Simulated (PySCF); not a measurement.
The PySCF input, for neutral SiHCl3 held at the GFN2-xTB geometry of its cation, which is flatter than the neutral molecule's own and changes the dipole moment:
```python
from pyscf import gto, scf, dft

mol = gto.M(
    atom='''
Si    0.017702   -0.010163    0.302550
Cl   -1.275265   -1.481677   -0.093886
Cl   -0.655725    1.843955   -0.018427
Cl    1.910245   -0.350367   -0.242264
H     0.104852   -0.060196    1.792097
''',
    basis='def2-svp',
    charge=0,
    spin=0,
    verbose=4,
)

mf = dft.RKS(mol)
mf.xc = 'camb3lyp'
mf.kernel()
mf.analyze()
```

### Question
What does this run give for the nuclear repulsion energy, total energy, dipole moment, number of basis functions, HOMO energy?

### Answer

```
Item                               Value
-------------------------  -------------
nuclear repulsion energy     339.4708 Eh
total energy               -1670.3424 Eh
dipole moment                     0.18 D
number of basis functions             77
HOMO energy                    -10.16 eV
```
